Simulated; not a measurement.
Coupled-cluster diagnostics for CoCp(PH3)2 (C₅H₁₁CoP₂).

Geometry of the singlet (PBE0-D4/def2-SVP):

```xyz
19

Co   -0.115   -0.061   -0.041
C     1.434    1.097   -0.688
C     1.957   -0.178   -0.330
C     1.597   -0.394    1.026
C     0.938    0.785    1.530
C     0.846    1.710    0.474
H     1.526    1.567   -1.668
H     2.504   -0.861   -0.976
H     1.833   -1.283    1.612
H     0.580    0.927    2.549
H     0.403    2.704    0.518
P    -1.298   -1.560    0.812
H    -1.454   -1.638    2.232
H    -1.009   -2.956    0.654
H    -2.685   -1.684    0.497
P    -1.419    0.339   -1.625
H    -2.782   -0.088   -1.600
H    -1.169   -0.117   -2.962
H    -1.687    1.689   -2.015
```

Correlated methods freeze 20 core orbitals; core or outer-core shells of Co are correlated, in sets that lack core-valence functions.

(1) Estimate the CCSD(T) correlation energy, the shares of MP2 and (T), T1 and the reference's ⟨S²⟩ for: charge 0, singlet, own geometry in def2-SVP; and the rough time on 4 threads of Arm Neoverse V1 on a shared host.

Answers

(1) 
```csv
state,basis,correlation (eV),MP2 share (%),(T) share (%),T1,⟨S²⟩ (pure),wall time,remarks
"charge 0, singlet, own geometry",def2-SVP,-43.709,94.4,4.7,0.050,0.00 (0.00),3.9 min,restricted SCF unstable
```
Customary marks for T1 are 0.02 (closed shells), 0.045 (open shells) and about 0.05 (3d metals). T1 exceeds 0.02 in 1 of 1 rows and 0.045 in 1; the higher it lies, the less the single-reference result can be trusted.
